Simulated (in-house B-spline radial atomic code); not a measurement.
## Neutral dubnium: [Xe] 4f14 5d10 5f14 6s2 (6p1/2)2 (6p3/2)3 (6d3/2)2 (6d5/2)2 7s2 (an excited or competing configuration)

Computed with a radial B-spline atomic code at the basis-set limit: Dirac-Hartree-Fock, average of the jj configuration, Fermi nucleus of rms radius 5.95995 fm.

Effective charges: Z_r = [3n² - l(l+1)]/(2<r>) from the radius, Z_e = n√(-2ε) from the energy, and Slater's rules. Values are occupation-weighted means over j. An effective charge above Z reflects the relativistic contraction of the inner shells.

```json
{"shell": "1s", "electrons": "2", "ε (eV)": "-162040", "<r> (bohr)": "0.01106", "Z_r": "135.63", "Z_e": "109.13", "Slater": "104.70"}
{"shell": "2s", "electrons": "2", "ε (eV)": "-32147", "<r> (bohr)": "0.04546", "Z_r": "131.99", "Z_e": "97.22", "Slater": "100.85"}
{"shell": "2p", "electrons": "6", "ε (eV)": "-26089", "<r> (bohr)": "0.04407", "Z_r": "113.45", "Z_e": "87.58", "Slater": "100.85"}
{"shell": "3s", "electrons": "2", "ε (eV)": "-8548.5", "<r> (bohr)": "0.1194", "Z_r": "113.07", "Z_e": "75.20", "Slater": "93.75"}
{"shell": "3p", "electrons": "6", "ε (eV)": "-6869.2", "<r> (bohr)": "0.1256", "Z_r": "99.53", "Z_e": "67.41", "Slater": "93.75"}
{"shell": "3d", "electrons": "10", "ε (eV)": "-5349.2", "<r> (bohr)": "0.1174", "Z_r": "89.43", "Z_e": "59.48", "Slater": "83.85"}
{"shell": "4s", "electrons": "2", "ε (eV)": "-2398.2", "<r> (bohr)": "0.2569", "Z_r": "93.42", "Z_e": "53.11", "Slater": "77.25"}
{"shell": "4p", "electrons": "6", "ε (eV)": "-1837.2", "<r> (bohr)": "0.2796", "Z_r": "82.26", "Z_e": "46.48", "Slater": "77.25"}
{"shell": "4d", "electrons": "10", "ε (eV)": "-1270.1", "<r> (bohr)": "0.2921", "Z_r": "71.89", "Z_e": "38.65", "Slater": "65.85"}
{"shell": "4f", "electrons": "14", "ε (eV)": "-767.7", "<r> (bohr)": "0.2804", "Z_r": "64.18", "Z_e": "30.05", "Slater": "54.45"}
{"shell": "5s", "electrons": "2", "ε (eV)": "-596.28", "<r> (bohr)": "0.5199", "Z_r": "72.12", "Z_e": "33.10", "Slater": "47.35"}
{"shell": "5p", "electrons": "6", "ε (eV)": "-409.42", "<r> (bohr)": "0.5871", "Z_r": "62.18", "Z_e": "27.43", "Slater": "47.35"}
{"shell": "5d", "electrons": "10", "ε (eV)": "-210.12", "<r> (bohr)": "0.6791", "Z_r": "50.80", "Z_e": "19.65", "Slater": "33.85"}
{"shell": "6s", "electrons": "2", "ε (eV)": "-99.351", "<r> (bohr)": "1.12", "Z_r": "48.20", "Z_e": "16.21", "Slater": "15.70"}
{"shell": "6p", "electrons": "5", "ε (eV)": "-52.079", "<r> (bohr)": "1.38", "Z_r": "38.41", "Z_e": "11.74", "Slater": "15.70"}
{"shell": "5f", "electrons": "14", "ε (eV)": "-36.495", "<r> (bohr)": "0.8895", "Z_r": "35.41", "Z_e": "8.19", "Slater": "22.45"}
{"shell": "7s", "electrons": "2", "ε (eV)": "-8.4606", "<r> (bohr)": "3.205", "Z_r": "22.94", "Z_e": "5.52", "Slater": "3.30"}
{"shell": "6d", "electrons": "4", "ε (eV)": "-7.2206", "<r> (bohr)": "2.385", "Z_r": "21.39", "Z_e": "4.37", "Slater": "4.95"}
```

The least bound orbital is 6d5/2 at -6.297 eV, while the most diffuse is 7s1/2 (<r> = 3.205 bohr against 2.521 bohr): energy order and size order differ. The part-filled 6p shell lies below the filled 7s shell in orbital energy.

For the 1s electron the small component carries 17.5 % of the norm, the zero-frequency Breit interaction raises the level by 822.7 eV, self-energy by 616.3 eV, and vacuum polarisation lowers it by 191 eV.

The run behind this took 2.4 s on one thread (processor not recorded).
